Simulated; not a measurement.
`C[SiH2][Zn][NH2]` + `[NH2][SnH3]` → `C[SiH2][NH][SnH3]` + `[NH2][ZnH]`  (cleavage of the Si–Zn bond)

Gas-phase electronic energies from the program, PBE0-D4/def2-TZVP geometries. CCSD(T)/CBS adds triple-zeta CCSD(T) − MP2 to the extrapolated MP2 energy (def2 sets, frozen cores). Functionals use def2-TZVPP. B3LYP here is the variant with VWN-RPA as its local correlation; programs differ in this. def2 core potentials past Kr. For Sn outer-core shells are correlated without core-valence functions, which leaves a few kJ/mol of doubt a bond. Scalar relativity is left out up to krypton. One conformer a species, not always the lowest.

Question: Is it downhill or uphill in electronic energy at CCSD(T)/CBS, and by how much? (An estimate is asked.)

Answer: The calculation gave: Downhill: ΔE = -10.3 kcal/mol.

Question: What do these levels give: PBE0-D4, ωB97X-V, PBE0, B3LYP, CCSD/def2-TZVPP, CCSD(T)/def2-TZVPP? (Best estimate.)

Answer: the program gave: PBE0-D4 -7.4, ωB97X-V -10.2, PBE0 -6.1, B3LYP -7.2, CCSD/def2-TZVPP -11.1, CCSD(T)/def2-TZVPP -10.8 kcal/mol.

Largest T1 diagnostic among the species: 0.016.

From PBE to PBE0 (25 % exact exchange), in def2-TZVPP and without D4, ΔE moves by −2.0 kcal/mol. The D4 term adds −2.5 kcal/mol with B3LYP and −1.4 kcal/mol with PBE0; it sums over pairs of atoms, weighted by their polarisabilities, and B3LYP, whose exchange is more repulsive, gets the larger term.

Wall times of runs on species here (5 to 13 atoms): PBE0-D4/def2-TZVPP single point (4 runs), 1.3 to 7.5 s each; wB97X-V/def2-TZVPP single point (4 runs), 3.3 to 16 s each; PBE0-D4/def2-TZVP vibrational analysis (3 runs), 24 s to 4.9 min each; CCSD(T)/def2-TZVPP single point (2 runs), 31 s to 5.8 min each. They ran on 2 to 4 threads of Arm Neoverse V2 or Intel Xeon at 2.5 GHz (where recorded). Some hosts were shared with other jobs. The program was a development build.
